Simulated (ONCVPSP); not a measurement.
# PBE ONCV dataset for Hf (Z = 72), scalar-relativistic all-electron reference.

ONCVPSP 4.0.1 was run on this input:

```
# ATOM AND REFERENCE CONFIGURATION
# atsym  z   nc   nv     iexc    psfile
  Hf 72.00   11    3        4      upf
#
#   n    l    f
    1    0    2.00
    2    0    2.00
    2    1    6.00
    3    0    2.00
    3    1    6.00
    3    2   10.00
    4    0    2.00
    4    1    6.00
    4    2   10.00
    4    3   14.00
    5    0    2.00
    5    1    6.00
    5    2    3.00
    6    0    1.00
#
# PSEUDOPOTENTIAL AND OPTIMIZATION
# lmax
    2
#
#   l,   rc,      ep,       ncon, nbas, qcut
    0    2.25    0.00    4    9    2.80
    1    1.40    0.00    4    8    6.00
    2    2.00    0.00    4    8    4.40
#
# LOCAL POTENTIAL
# lloc, lpopt,  rc(5),   dvloc0
    4    5    1.05    4.00
#
# VANDERBILT-KLEINMAN-BYLANDER PROJECTORs
# l, nproj, debl
    0    3    1.80
    1    2    0.50
    2    1    0.30
#
# MODEL CORE CHARGE
# icmod, fcfact, rcfact
    0    0.00    0.00
#
# LOG DERIVATIVE ANALYSIS
# epsh1, epsh2, depsh
   -3.00    5.00    0.02
#
# OUTPUT GRID
# rlmax, drl
    6.00    0.01
#
# TEST CONFIGURATIONS
# ncnf
    4
# nvcnf
#   n    l    f
    3
    5    1    6.00
    5    2    2.00
    6    0    2.00
#
    3
    5    1    6.00
    5    2    2.00
    6    0    1.00
#
    3
    5    1    6.00
    5    2    2.00
    6    0    0.00
#
    3
    5    1    5.00
    5    2    2.00
    6    0    2.00
#
```

Command:

```bash
oncvpsp.x < Hf.dat > Hf.out
```

The program printed (shortened: citation, most of the input echo, consistency checks and plot data are left out):

```
ONCVPSP  (Optimized Norm-Conservinng Vanderbilt PSeudopotential)
scalar-relativistic version 4.0.1

#   n    l    f        energy (Ha)
    1    0    2.00    -2.3992586E+03
    2    0    2.00    -4.1027288E+02
    2    1    6.00    -3.6020801E+02
    3    0    2.00    -9.3444288E+01
    3    1    6.00    -7.8490099E+01
    3    2   10.00    -6.0802113E+01
    4    0    2.00    -1.8786365E+01
    4    1    6.00    -1.3881209E+01
    4    2   10.00    -7.5449635E+00
    4    3   14.00    -5.6840839E-01
    5    0    2.00    -2.4118055E+00
    5    1    6.00    -1.2604256E+00
    5    2    3.00    -7.3020454E-02
    6    0    1.00    -1.7408895E-01

Reference configufation results
  iterations    32
  all-electron total energy (Ha)   -1.50781216D+04

Begin loop to  construct optimized pseudo wave functions
and semi-local pseudopoentials for all angular momenta

   Wellstate for l =  0  n =  8
     eigenvalue =   1.6259
     asymptotic potential =   2.1259
     half-point radius =  4.9863

   Wellstate for l =  0  n =  8
     eigenvalue =   3.4259
     asymptotic potential =   3.9259
     half-point radius =  3.5946

Calculating optimized projector #   1

 for l=   0

    Fraction of norm inside rc  0.134569
    Optimizing pswf for qcut=   2.80 a_B^-1,  ecut=   3.91 Ha

optimize: ERROR ps0norm > uunorm, code will stop
```

The run stopped because the continuity conditions at rc already need more norm inside rc than the all-electron wave has, so norm conservation cannot be met.

The run took about 0.55 s on one core of a shared server CPU.
